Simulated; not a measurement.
Isolated molecules relaxed with PBE0-D4/def2-TZVP; ΔE leaves out vibrations. CBS: MP2 limit from def2 TZ/QZ plus the TZ coupled-cluster correction, frozen cores. DFT in def2-TZVPP. B3LYP here is the variant with VWN-RPA as its local correlation; programs differ in this. Scalar relativity is left out up to krypton. Each species was taken in one conformer, which may not be the lowest.

Consider the formal exchange of groups at a Zn–O bond: `C[O][Zn][CH3]` + `C=CC(F)S` → `[CH3][Zn][CH](F)S` + `C=COC`.

Question: Is it downhill or uphill in electronic energy at CCSD(T)/CBS, and by how much? (Estimate.)

Answer: the program gave: Uphill: ΔE = +87.9 kJ/mol.

Question: What do these levels give: r2SCAN-D4, PBE0-D4, B3LYP-D4, PBE0, MP2/def2-TZVPP, SCS-MP2/def2-TZVPP, CCSD/def2-TZVPP, CCSD(T)/def2-TZVPP, MP2/def2-QZVPP, SCS-MP2/def2-QZVPP, HF/CBS(def2), MP2/CBS(def2)? (An estimate is asked.)

Answer: the program gave: r2SCAN-D4 76.5, PBE0-D4 74.3, B3LYP-D4 78.3, PBE0 74.1, MP2/def2-TZVPP 90.7, SCS-MP2/def2-TZVPP 92.3, CCSD/def2-TZVPP 89.8, CCSD(T)/def2-TZVPP 87.0, MP2/def2-QZVPP 92.0, SCS-MP2/def2-QZVPP 93.7, HF/CBS(def2) 98.6, MP2/CBS(def2) 91.6 kJ/mol.

Largest T1 diagnostic among the species: 0.015.

In def2-TZVPP, CCSD(T) changes the Hartree–Fock value by −9.1 kJ/mol (the triples alone add −2.8 kJ/mol) and MP2 by −5.3 kJ/mol. From PBE to PBE0 (25 % exact exchange), in def2-TZVPP and without D4, ΔE moves by +6.6 kJ/mol.

Wall-clock times of runs on species here (10 atoms): PBE0-D4/def2-TZVPP single point (4 runs), 2.5 to 9 s each on 2 to 4 threads; PBE0-D4/def2-TZVP vibrational analysis (3 runs), 92 s to 2.4 min each on 2 to 4 threads, plus one NVIDIA H100 GPU for one of the runs. They ran on AMD EPYC 7R13 or Intel Xeon Platinum 8488C (where recorded). Some hosts and some GPUs were shared with other jobs. The program was a development build.
